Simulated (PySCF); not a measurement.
Caution: the restricted solution is unstable towards spin-unrestricted or complex orbitals, so a lower solution exists and this singlet may not be the ground state. This singlet is an excited state, 0.35 eV above the relaxed triplet at the level frozen-core CCSD(T)/cc-pVTZ.

These are PBE-D3(BJ)/def2-TZVP // PBE0-D3(BJ)/def2-TZVP (PySCF) values and carry that method's errors.

```python
import json, numpy as np
from pyscf import gto, dft
from fastk import lowrank_exchange
atoms = """
Si    -0.550166     0.017647     0.035816
C      1.190831    -0.722282     0.210479
Cl     2.403941     0.302766    -0.317342
H     -1.277326    -0.964693    -0.811548
H     -1.099811    -0.022667     1.417166
H     -0.667468     1.389230    -0.534571
"""
def scf(charge, spin, dm0=None):
    mol = gto.M(atom=atoms, basis='def2-tzvp', ecp={}, charge=charge, spin=spin, verbose=4, max_memory=1890)
    mf = dft.KS(mol, xc='pbe').density_fit(auxbasis="def2-universal-jkfit")
    mf.disp = 'd3bj'
    mf.grids.level = 3
    mf.conv_tol = 1e-8
    mf.max_cycle = 60
    mf.kernel(dm0)
    if not mf.converged:
        mf = mf.newton().run(mf.mo_coeff, mf.mo_occ).undo_soscf()
    return mf
mf = scf(0, 0)
lowrank_exchange(mf)  # same exchange matrices as the stock routine, built faster for response steps
e, occ = np.ravel(mf.mo_energy), np.ravel(mf.mo_occ)
ev = 27.211386245988
occupied, empty = np.sort(e[occ > 0]) * ev, np.sort(e[occ == 0]) * ev
print("highest occupied levels (eV):", np.round(occupied[-6:], 3))
print("lowest empty levels (eV):", np.round(empty[:6], 3))
res = dict(converged=bool(mf.converged), energy=mf.e_tot, dispersion=float(mf.get_dispersion()) if mf.do_disp() else 0.0, nlc=bool(mf.do_nlc()), nao=mf.mol.nao, cycles=mf.cycles,
           occupied=occupied[-8:].tolist(), empty=empty[:8].tolist(), dipole=mf.dip_moment().tolist(), s2=float(mf.spin_square()[0]),
           mulliken=mf.mulliken_pop(verbose=3)[1].tolist(), meta_lowdin=mf.mulliken_meta(verbose=3)[1].tolist())
mf.grids = dft.gen_grid.Grids(mf.mol).set(level=1).build()  # coarser grid for the response steps
res["stable_to_uks"] = bool(mf.stability(internal=False, external=True, return_status=True)[3])
json.dump(res, open("result.json", "w"))
```

Output (fastk is a local helper that only speeds up exchange builds; the second block of atomic charges is the meta-Löwdin one):

```
nuclear repulsion = 124.173178560957
number of shells = 49
number of NR pGTOs = 196
number of NR cGTOs = 123
basis = def2-tzvp
ecp = {}

******** <class 'pyscf.df.df_jk.DFRKS'> ********
method = DFRKS
initial guess = minao
damping factor = 0
level_shift factor = 0
DIIS = <class 'pyscf.scf.diis.CDIIS'>
diis_start_cycle = 1
diis_space = 8
diis_damp = 0
SCF conv_tol = 1e-08
SCF conv_tol_grad = None
SCF max_cycles = 60
direct_scf = False
XC library pyscf.dft.libxc version 7.1.2
    S. Lehtola, C. Steigemann, M. J. T. Oliveira, and M. A. L. Marques,  SoftwareX 7, 1–5 (2018)
XC functionals = pbe
    J. P. Perdew, K. Burke, and M. Ernzerhof,  Phys. Rev. Lett. 77, 3865 (1996)
    J. P. Perdew, K. Burke, and M. Ernzerhof,  Phys. Rev. Lett. 78, 1396 (1997)
    J. P. Perdew, K. Burke, and M. Ernzerhof,  Phys. Rev. Lett. 77, 3865 (1996)
    J. P. Perdew, K. Burke, and M. Ernzerhof,  Phys. Rev. Lett. 78, 1396 (1997)
radial grids:
    Treutler-Ahlrichs [JCP 102, 346 (1995); DOI:10.1063/1.469408] (M4) radial grids

becke partition: Becke, JCP 88, 2547 (1988); DOI:10.1063/1.454033
grids dens level: 3
symmetrized grids: False
small_rho_cutoff = 0
Initial guess from minao.
tot grids = 81608
Calc dispersion correction with DFTD3.
Parameters: xc=pbe, version=d3bj, atm=False
init E= -789.177148060514
  HOMO = -0.22043896849345  LUMO = -0.177553785525767  gap/eV = 1.16697
cycle= 1 E= -789.098739014432  delta_E= 0.0784  |g|= 0.19  |ddm|= 1.96
  HOMO = -0.16532280443574  LUMO = -0.150924700704495  gap/eV = 0.39179
cycle= 2 E= -789.099333355361  delta_E= -0.000594  |g|= 0.161  |ddm|= 0.444
  HOMO = -0.189732621124561  LUMO = -0.171715195930157  gap/eV = 0.49028
cycle= 3 E= -789.099345274552  delta_E= -1.19e-05  |g|= 0.165  |ddm|= 0.287
  HOMO = -0.183893907076177  LUMO = -0.164122895968505  gap/eV = 0.53800
cycle= 4 E= -789.106908876412  delta_E= -0.00756  |g|= 0.0185  |ddm|= 0.123
  HOMO = -0.184580033429719  LUMO = -0.164754090707727  gap/eV = 0.53949
cycle= 5 E= -789.106993252068  delta_E= -8.44e-05  |g|= 0.00451  |ddm|= 0.0196
  HOMO = -0.184472766936269  LUMO = -0.164591351331389  gap/eV = 0.54100
cycle= 6 E= -789.106999885988  delta_E= -6.63e-06  |g|= 0.00101  |ddm|= 0.00636
  HOMO = -0.184369590855849  LUMO = -0.164500349839013  gap/eV = 0.54067
cycle= 7 E= -789.107000182444  delta_E= -2.96e-07  |g|= 0.000525  |ddm|= 0.00182
  HOMO = -0.1844289359113  LUMO = -0.164559510489496  gap/eV = 0.54067
cycle= 8 E= -789.107000280314  delta_E= -9.79e-08  |g|= 8.13e-05  |ddm|= 0.000696
  HOMO = -0.184418162477387  LUMO = -0.164549102880396  gap/eV = 0.54066
cycle= 9 E= -789.10700028226  delta_E= -1.95e-09  |g|= 1.54e-05  |ddm|= 0.000124
  HOMO = -0.184418717002968  LUMO = -0.16455007571683  gap/eV = 0.54065
Extra cycle  E= -789.107000282139  delta_E= 1.21e-10  |g|= 2.45e-05  |ddm|= 6.1e-05
converged SCF energy = -789.107000282139
highest occupied levels (eV): [-9.955 -9.91  -9.562 -8.809 -8.281 -5.018]
lowest empty levels (eV): [-4.478 -0.625 -0.204  0.38   0.879  1.438]
Calc dispersion correction with DFTD3.
Parameters: xc=pbe, version=d3bj, atm=False
Dipole moment(X, Y, Z, Debye): -0.42720,  1.31091, -0.51946
 ** Mulliken atomic charges  **
charge of    0Si =      0.13955
charge of    1C =     -0.18360
charge of    2Cl =      0.07582
charge of    3H =     -0.00257
charge of    4H =     -0.00255
charge of    5H =     -0.02666
 ** Mulliken atomic charges  **
charge of    0Si =      0.40111
charge of    1C =     -0.37172
charge of    2Cl =      0.16280
charge of    3H =     -0.05057
charge of    4H =     -0.05052
charge of    5H =     -0.09111
tot grids = 25328

WARN: QR decomposition removed 1 vectors.

rhf_real2complex: lowest eigs of H = [0.01987131 0.1398635  0.15922188]
<class 'pyscf.df.df_jk.DFRKS'> wavefunction is stable in the real -> complex stability analysis
rhf_external: lowest eigs of H = [-0.03190841  0.1143498   0.13737985]
<class 'pyscf.df.df_jk.DFRKS'> wavefunction has an RHF/RKS -> UHF/UKS instability
```

Cost: very roughly 15 core-seconds.
